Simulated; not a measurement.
`B[SiH](C)Cl`. Charge 0, multiplicity 1.

Z-matrix (Å, degrees):
```
Si
C 1 1.861
Cl 1 2.089 2 109.2
B 1 2.000 2 118.1 3 106.8
H 1 1.487 2 109.9 3 -116.7
H 2 1.094 1 110.0 3 -179.4
H 2 1.092 1 110.8 3 -59.7
H 2 1.092 1 110.9 3 61.1
H 4 1.195 1 121.3 2 158.2
H 4 1.196 1 120.1 2 -29.1
```

Task: What are the harmonic wavenumbers in cm⁻¹ at PBE0-D4/def2-TZVP (finite differences of forces, unscaled)? (Best estimate.)

Result: Computed: 84, 160, 170, 205, 207, 499, 561, 625, 692, 735, 778, 806, 905, 906, 1164, 1275, 1442, 1447, 2215, 2589, 2680, 3048, 3131, 3147.

Task: Is this a minimum?

Result: Yes, all 24 modes are real.

Task: Give the ideal-gas thermochemistry at 298.15 K and 1 bar (rigid rotor, harmonic oscillator; point group C1, symmetry number 1).

Result: Zero-point energy 176.3 kJ/mol; H(298) − E = 197.2 kJ/mol; entropy 342.4 J/(mol·K), of which translation 165.3, rotation 110.6, vibration 66.5; G(298) − E = 95.1 kJ/mol. Modes under 100 cm⁻¹ are hindered rotations or soft bends, so the harmonic entropy is rough.

Wall-clock times of runs on this molecule (10 atoms): PBE0-D4/def2-TZVP relaxation, 86 s; PBE0-D4/def2-TZVP vibrational analysis, 2.7 min. They ran on 2 threads of Arm Neoverse V2. The hosts were shared with other jobs. The program was a development build.
